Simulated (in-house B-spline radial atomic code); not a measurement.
Ionising neutral dubnium with different functionals

Computed with an all-electron radial atomic-structure program (B-spline basis): scalar-relativistic (spin-free X2C) Hamiltonian, Fermi nucleus of rms radius 5.95995 fm, spin-polarised at highest spin, spherical fractional occupations for the functionals, and exact exchange of hybrids averaged over the configuration. The ionisation energy is the difference of two self-consistent energies, [Rn] 5f14 6d3 7s2 → [Rn] 5f14 6d2 7s2, without Breit or QED terms; ε is the level of the shell that loses the electron (its least bound occupied spin orbital). There is no spin-orbit coupling in this Hamiltonian.

| method | rung | ΔSCF (eV) | -ε(6d) (eV) |
| --- | --- | --- | --- |
| PBE0 | global hybrid | 7.06 | 4.49 |
| B3LYP | global hybrid | 7.01 | 4.18 |
| TPSSh | global hybrid | 7.10 | 3.85 |
| BHandHLYP | global hybrid | 6.75 | 5.30 |
| r2SCAN0 | global hybrid | 7.22 | 4.65 |
| B97-1 | global hybrid | 6.94 | 4.18 |
| HSE06 | range-separated hybrid | 7.03 | 4.06 |
| wB97X | range-separated hybrid | 6.60 | 6.38 |
| CAM-B3LYP | range-separated hybrid | 6.85 | 5.56 |
| LC-wPBE | range-separated hybrid | 6.77 | 6.83 |

Question: Among the functionals, which spreads more, the ΔSCF values or the orbital energies?

Answer: The orbital energies: ΔSCF values span about 0.62 eV and the orbital energies 2.97 eV; here energy differences depend much less on the functional than eigenvalues do.

Question: How do they compare with the NIST value?

Answer: NIST lists 6.8 eV ± 0.5 (tabulated theory, ground level to ground level). Errors run from -0.20 to +0.42 eV; all lie within about twice that uncertainty, so the table can't rank the methods.

Cost: 10 timed runs behind this took 1.6 to 14 s of wall time each (median 2.1 s), on one thread (processor not recorded).
